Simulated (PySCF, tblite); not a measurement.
Isomers of C4H12N2O2Si2, one GFN2-xTB conformer each. Single-point energies are computed at PBE0/pcSseg-1 (PySCF, gas phase, no added dispersion term), electronic only.

```
                          SMILES  GFN2-xTB relative energy (kcal/mol)
CC(=O)[C@@H]1OC[Si@H](N)N[SiH2]1                                  6.5
   C=C(C(N)=O)[Si@@H](O)[SiH2]NC                                 16.2
     C=NC[SiH2][Si@@H](O)NC(C)=O                                  0.0
```

Conformers: `[CH3:1][C:2](=[O:3])[C@@H:4]1[O:5][CH2:6][Si@H:7]([NH2:8])[NH:9][SiH2:10]1` with C1–C2–C4–O5 16°, C6–Si7–N8–H 53° and -170°, C2–C4–O5–C6 157°, C4–O5–C6–Si7 58°, O5–C6–Si7–N8 113°, C6–Si7–N9–Si10 -22°; `[CH2:1]=[C:2]([C:3]([NH2:4])=[O:5])[Si@@H:6]([OH:7])[SiH2:8][NH:9][CH3:10]` with C1–C2–C3–N4 32°, C2–C3–N4–H 179° and -1°, C1–C2–Si6–O7 105°, C2–Si6–O7–H 60°, C2–Si6–Si8–N9 -82°; `[CH2:1]=[N:2][CH2:3][SiH2:4][Si@@H:5]([OH:6])[NH:7][C:8]([CH3:9])=[O:10]` with C1–N2–C3–Si4 -108°, N2–C3–Si4–Si5 -52°, C3–Si4–Si5–O6 48°, Si4–Si5–O6–H -31°, Si4–Si5–N7–C8 15°.

Task: What does PBE0/pcSseg-1 give for the same structures?

Result: 
| SMILES | PBE0/pcSseg-1 E (Eh) | PBE0/pcSseg-1 (kcal/mol) | GFN2-xTB (kcal/mol) | point group |
| --- | --- | --- | --- | --- |
| C=NC[SiH2][Si@@H](O)NC(C)=O | -997.86742 | 0.0 | 0.0 | C1 |
| CC(=O)[C@@H]1OC[Si@H](N)N[SiH2]1 | -997.86094 | 4.1 | 6.5 | C1 |
| C=C(C(N)=O)[Si@@H](O)[SiH2]NC | -997.85872 | 5.5 | 16.2 | C1 |

Both levels put the same isomer lowest; measured from each level's own lowest isomer, the values differ by up to 10.7 kcal/mol (C=C(C(N)=O)[Si@@H](O)[SiH2]NC: 16.2 against 5.5). As drawn, the lowest has a C=N bond, which the highest lacks; the highest has a C=C bond outside aromatic rings, which the lowest lacks. Neighbours under 2.5 kcal/mol apart (CC(=O)[C@@H]1OC[Si@H](N)N[SiH2]1 and C=C(C(N)=O)[Si@@H](O)[SiH2]NC) can change places with a better method, another conformer or zero-point energy.

Task: Which frontier levels, dipoles and rotational constants go with these structures?

Result: 
| SMILES | HOMO (eV, PBE0/pcSseg-1) | LUMO (eV) | dipole (D) | A, B, C (MHz) |
| --- | --- | --- | --- | --- |
| C=NC[SiH2][Si@@H](O)NC(C)=O | -6.97 | -0.44 | 1.60 | 1761, 579.4, 503.7 |
| CC(=O)[C@@H]1OC[Si@H](N)N[SiH2]1 | -6.66 | -0.28 | 4.75 | 2028, 609.2, 525.5 |
| C=C(C(N)=O)[Si@@H](O)[SiH2]NC | -6.32 | -1.47 | 4.83 | 1273, 690.7, 560.1 |

Task: What happens when harmonic zero-point energies from GFN2-xTB frequencies are added?

Result: 
| SMILES | ZPE (kcal/mol) | electronic (kcal/mol) | with ZPE (kcal/mol) |
| --- | --- | --- | --- |
| C=NC[SiH2][Si@@H](O)NC(C)=O | 99.9 | 0.0 | 0.0 |
| CC(=O)[C@@H]1OC[Si@H](N)N[SiH2]1 | 100.8 | 4.1 | 5.0 |
| C=C(C(N)=O)[Si@@H](O)[SiH2]NC | 99.8 | 5.5 | 5.3 |

The zero-point energies span 1.0 kcal/mol. The order is unchanged.

Wall time of the runs with 22 atoms in the input: PBE0/pcSseg-1 NMR shielding in PySCF (3 runs), 72 s to 2 min each. They ran on one thread of Arm Neoverse N1 or Arm Neoverse V1. The hosts were shared with other jobs.
